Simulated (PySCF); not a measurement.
This PySCF input asks for the NMR shieldings of `B[C@@H]1CCCCC[C@@H]1Br`, C$_{7}$H$_{14}$BBr; the geometry comes from GFN2-xTB.

```python
import basis_set_exchange as bse
import numpy as np
from pyscf import gto, dft
from pyscf.prop import nmr

atoms = """
B    -1.722889   -0.607198    1.016902
C    -1.167650   -0.544524   -0.456994
C    -0.002258   -1.500954   -0.779488
C     1.222566   -1.345628    0.118358
C     1.778144    0.075255    0.193919
C     0.827523    1.033571    0.914581
C    -0.135523    1.777151   -0.008752
C    -0.851635    0.856319   -0.992224
Br   -2.517398    1.756207   -1.572590
H    -1.623951   -1.599327    1.626819
H    -2.331707    0.285045    1.462568
H    -2.014585   -0.921623   -1.053404
H    -0.364842   -2.526195   -0.679896
H     0.300315   -1.362956   -1.822426
H     0.968923   -1.671486    1.129434
H     2.004227   -2.011715   -0.255425
H     1.997769    0.447117   -0.809023
H     2.724380    0.036402    0.738370
H     1.401053    1.782313    1.465725
H     0.244648    0.464528    1.647791
H     0.405047    2.542660   -0.572343
H    -0.867896    2.290304    0.618353
H    -0.279013    0.771717   -1.920176
"""
names = dict.fromkeys(["B", "C", "Br", "H"], "pcSseg-1")
basis = {el: gto.basis.parse(bse.get_basis(n, elements=[el], fmt="nwchem")) for el, n in names.items()}
mol = gto.M(atom=atoms, basis=basis, charge=0, verbose=0)
mf = dft.RKS(mol, xc="PBE0")
mf.grids.level = 2
mf.grids.alignment = dft.numint.BLKSIZE   # the property module wants whole blocks of grid points
mf.conv_tol = 1e-9
mf.kernel()

calc = nmr.RKS(mf)   # GIAO
C = mf.mo_coeff
Co = C[:, mf.mo_occ > 0]
resp = mf.gen_response(singlet=True, hermi=2)
def vind(x):   # induced exchange potential for any number of trial vectors
    d = np.einsum("pi,xij,qj->xpq", C, 2 * x.reshape(-1, C.shape[1], Co.shape[1]), Co, optimize=True)
    return np.einsum("xpq,pi,qj->xij", resp(d - d.transpose(0, 2, 1)), C, Co, optimize=True).ravel()
mo1, _ = nmr.rhf.solve_mo1(calc, with_cphf=vind)
sigma = calc.kernel(mo1)
for i, s in enumerate(sigma):   # ppm
    print("%2d %-2s %9.2f" % (i, mol.atom_pure_symbol(i), np.trace(s) / 3))
```

Q: What are the results?

A: 
```
 0 B      16.95
 1 C     131.78
 2 C     147.19
 3 C     152.28
 4 C     157.79
 5 C     150.13
 6 C     143.99
 7 C     116.10
 8 Br   2028.61
 9 H      23.87
10 H      23.80
11 H      29.75
12 H      29.22
13 H      30.24
14 H      30.73
15 H      29.91
16 H      30.83
17 H      29.97
18 H      29.58
19 H      32.28
20 H      29.44
21 H      29.40
22 H      27.44
```

These numbers come from an equivalent density-fitted implementation of the same equations, which agrees with the script to about 0.01 ppm for H and up to a few tenths of a ppm for heavy atoms, so last digits may differ.

Relativistic effects, spin–orbit coupling among them, are left out; they matter for Br and for the light atoms bonded to it.

Size and cost of the density-fitted run: 247 basis functions, 68 s wall time on 1 thread of an Arm Neoverse V2, shared host; peak memory 1.1 GiB.
